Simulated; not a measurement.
CH₃Li, charge -1, doublet, at a GFN2-xTB geometry (such geometries of metal compounds can be far from the true shape) (a state made from the parent by changing its charge; the spin is typed, not shown lowest) (a gas-phase anion, which may not be bound at this level). Base run: PBE0/cc-pVDZ.

Geometry (Å):
```xyz
5

Li    -1.2066    -0.7172    -1.0583
C      0.2920     0.1736     0.2561
H      0.8800    -0.5514     0.8772
H     -0.1035     0.8935     1.0193
H      1.0913     0.7683    -0.2582
```
Charge -1, spin multiplicity 2.
Orbitals are unrestricted.
All else is at the program's defaults.
Base energy -47.32330 Eh.

The base run was repeated with changes; each row names its change, and settings that it needs were set with it.

```csv
change,ΔE vs base (eV),<S^2>
base,0.00,0.751
charge = -1; multiplicity = 4,3.34,3.753
charge = 1; multiplicity = 2; reference = restricted open-shell,[?],0.750
charge = 0; multiplicity = 3; reference = restricted open-shell,2.90,2.000
charge = -1; multiplicity = 6,13.38,8.753
charge = -2; multiplicity = 1,4.25,0.000
charge = 0; multiplicity = 1,[?],0.000
charge = 0; multiplicity = 3,2.86,2.003
reference = restricted open-shell,0.00,0.750
charge = 1; multiplicity = 2,[?],[?]
```

Fill in the missing entries.


- charge = 1; multiplicity = 2; reference = restricted open-shell, ΔE vs base (eV): 7.63
- charge = 0; multiplicity = 1, ΔE vs base (eV): 0.28
- charge = 1; multiplicity = 2, ΔE vs base (eV): 7.60
- charge = 1; multiplicity = 2, <S^2>: 0.753

All states are at the same geometry, so the differences are vertical. Another spin state of an ion may lie lower. Anions depend strongly on diffuse functions, and one that lies above the neutral species isn't bound at this level. A row whose <S^2> is well above S(S+1) is a mixture of spin states.
